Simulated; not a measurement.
Method: LDA/cc-pVTZ // PBE0-D3(BJ)/def2-TZVP.

Input:
```yaml
crystal:
  periodic: [false, false, false]
  atoms:
    - { symbol: O, position_ang: [-1.699347, -0.731206, 0.290533] }
    - { symbol: C, position_ang: [-0.680766, -0.145254, 0.063923] }
    - { symbol: Si, position_ang: [1.147489, -0.624072, 0.201014] }
    - { symbol: H, position_ang: [-0.686585, 0.913655, -0.312216] }
    - { symbol: H, position_ang: [1.919209, 0.586877, -0.243254] }
basis:
  gaussian: { orbitals: cc-pVTZ }
hamiltonian:
  xc: lda
magnetization:
  spin_polarized: true
  initial_magnetization: 2
```

Output:

```
WARN dft: RAYON_NUM_THREADS=2 ignored (pool sized by the plan → 2); use --threads N
Functional definition: SPW92
726 factors; their error is unknown
mean field evaluation 1: about -10925.1684 eV, gradient 4.7e1 eV
mean field evaluation 2: about -10680.0880 eV, gradient 1.7e2 eV
mean field evaluation 4: about -10927.4297 eV, gradient 4.9e1 eV
mean field evaluation 8: about -10936.4399 eV, gradient 1.9e-1 eV
mean field evaluation 16: about -10936.4081 eV, gradient 4.2e-4 eV
mean field -10936.40807247 eV, -401.9055836998 hartree, gradient 2.4e-5 eV, S^2 2.001991; 1 other end points of the search recorded, 0 dependent functions left out
reference -10936.40809861 eV, -401.9055846602 hartree; 16, 14 occupied and 106, 108 virtual orbitals, 726 factors
Total energy: -10936.40809861 eV, -401.9055846602 hartree
```
